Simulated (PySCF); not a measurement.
Consider `CC[C@@H](C)[P@@](C)(=O)O` (C5H13O2P). Optimised structure (Å), atoms numbered from 1:
```
C     1.5348    1.8495   -0.1901
C     1.3345    0.5373    0.5557
C     0.6307   -0.5250   -0.2851
C     0.5839   -1.8630    0.4403
P    -1.0730    0.0065   -0.7751
C    -2.0578    0.2686    0.7482
O    -1.1713    1.0911   -1.7623
O    -1.7056   -1.3531   -1.3893
H     2.1503    1.6939   -1.0732
H     2.0289    2.5771    0.4505
H     0.5813    2.2568   -0.5121
H     2.3087    0.1442    0.8632
H     0.7549    0.7169    1.4649
H     1.1617   -0.6412   -1.2378
H    -0.0016   -2.5847   -0.1229
H     1.5908   -2.2565    0.5696
H     0.1364   -1.7481    1.4250
H    -2.0776   -0.6226    1.3653
H    -3.0676    0.5183    0.4314
H    -1.6492    1.1056    1.3055
H    -2.0110   -1.1376   -2.2725
```

Energies: M06-2X/ma-def2-SVP (PySCF, density fitting, integration grid level 3) on GFN2-xTB structures. The prefix ma- adds one diffuse s and one diffuse p function on all atoms but H. Zero-point and thermal terms (298.15 K, 1 bar) come from unscaled GFN2-xTB harmonic frequencies, with soft modes damped to free rotors in the entropy.

Question: Rank these of its positions by gas-phase deprotonation enthalpy, most acidic first.
A. O8 (hydroxyl oxygen)
B. C6 (methyl carbon)

Answer: A (1420 kJ/mol), B (1569 kJ/mol).

Question: For C6 (methyl carbon), what are ΔE (electronic) and ΔG(298 K) of the loss of the proton?

Answer: ΔE = 1602 and ΔG = 1537 kJ/mol, beside ΔH = 1569 kJ/mol. The product is `[CH2-]P(=O)(O)C(C)CC`.

Note: ma-def2-SVP is a small basis, whose errors can reach tens of kJ/mol; C1, C2, C3, C4 are not listed: the run failed or kept an imaginary mode, or the ion rearranged or equalled another.

Time and hardware: the PySCF run behind this (21 atoms in its input) needed 3.4 min (wall time) on one thread of Arm Neoverse N1, with a peak memory of 0.73 GiB. The host was shared with other jobs.
